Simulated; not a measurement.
The gradient vanishes at this geometry of F2H4Si3.

```xyz
9

F     -1.7892    -1.5139    -0.3034
Si     2.1482    -0.5210    -0.2703
F      0.6080     2.2816     0.5822
Si     0.4417     0.7176     0.1683
Si    -1.8013     0.0505     0.1215
H      3.5639    -0.0686    -0.2320
H      1.8775    -1.9356    -0.6366
H     -2.4541     0.1763     1.4597
H     -2.5947     0.8132    -0.8893
```
Charge 0, spin multiplicity 1.

**Question.** A frequency calculation with PBE/def2-TZVP, restricted as run follows. What does it show?

**Answer.** First-order saddle, 189i cm⁻¹. Vibrational wavenumbers (cm⁻¹): 189i, 36, 65, 168, 206, 230, 363, 372, 450, 512, 604, 669 (the lowest ones). The lowest imaginary mode moves mainly H7, H6. Stepping along it and relaxing lowers the energy by 8.98 kJ/mol: the bonds are kept (that point against this one: Si–Si 2.21/2.37 against 2.15/2.34 Å; F–Si–Si–Si torsions 34° against 0°), and the point group is then C1 (minimum). Another start of this set ends 68.9 kJ/mol lower than the final point (F[Si]1(F)[SiH2][SiH2]1; C2).
